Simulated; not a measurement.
Values are calculated unless marked as measured or tabulated.
Kinetic energies: the exact non-interacting value of the Kohn-Sham orbitals and orbital-free approximations, in hartree. Species: Sb3+ [Kr] 4d10 5s2; Bh [Rn] 5f14 6d5 7s2; Be3+ 1s1. Code: a radial shooting solver on a logarithmic mesh with Libxc functionals. Model: non-relativistic Kohn-Sham, LDA (Slater exchange, Perdew-Wang correlation), spin-polarised, spherical densities, point nucleus. Every spin shell is full or empty, so the densities are truly spherical. Functionals are evaluated on that one density, not self-consistently.

functional         Sb3+       Bh     Be3+
exact           6305.11  36718.8  7.83616
Thomas-Fermi     5973.2    35180   7.1776
von Weizsacker   2601.9    11775   7.8362
TF + vW          8575.1    46956   15.014
TF + vW/9        6262.3    36489   8.0483
TF + vW/5        6493.6    37535   8.7448
LC94             6309.2    36734   8.0090
APBEK            6312.5    36739   7.9970
Thakkar          6268.4    36407   8.0247
Pearson          6247.4    36444   7.6508
LKT              7504.7    41956   12.736
PG1              7247.1    40790   12.162

Run times: 3 timed runs behind this took 0.09 to 0.52 s of wall time each, on one thread (processor not recorded).
